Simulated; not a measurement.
Gas-phase electronic energies from the program, PBE0-D4/def2-TZVP geometries. CBS: MP2 limit from def2 TZ/QZ plus the TZ coupled-cluster correction, frozen cores. Scalar relativity is left out up to krypton. One conformer a species, not always the lowest.

`[BH2][Zn][F]` + `CCO` → `BOCC` + `[F][ZnH]`  (cleavage of the B–Zn bond)

```tsv
species	CCSD(T)/CBS(def2) energy (Eh)
`[BH2][Zn][F]`	-1904.16040
`CCO`	-154.88256
`BOCC`	-180.31191
`[F][ZnH]`	-1878.79355
```

**Question.** Work out ΔE.

**Answer.** ΔE = (-180.31191) + (-1878.79355) − (-1904.16040) − (-154.88256) = -0.06250 Eh = -1.70 eV.

Largest T1 diagnostic among the species: 0.018.

From BLYP to BHLYP (50 % exact exchange), in def2-TZVPP and without D4, ΔE moves by −0.06 eV. Leaving LDA and LC-ωPBE aside and taking each functional with its dispersion term where it has one, the values, not all of them listed here, spread over 0.14 eV, from CAM-B3LYP-D4 to revPBE-D4. LDA lies −0.17 eV from PBE without D4.

Wall times of runs on species here: PBE0-D4/def2-TZVP vibrational analysis (4 runs), 9.5 to 76 s each. They ran on 2 to 4 threads of various AMD EPYC and Arm Neoverse processors (where recorded). Some shared hosts; development build.
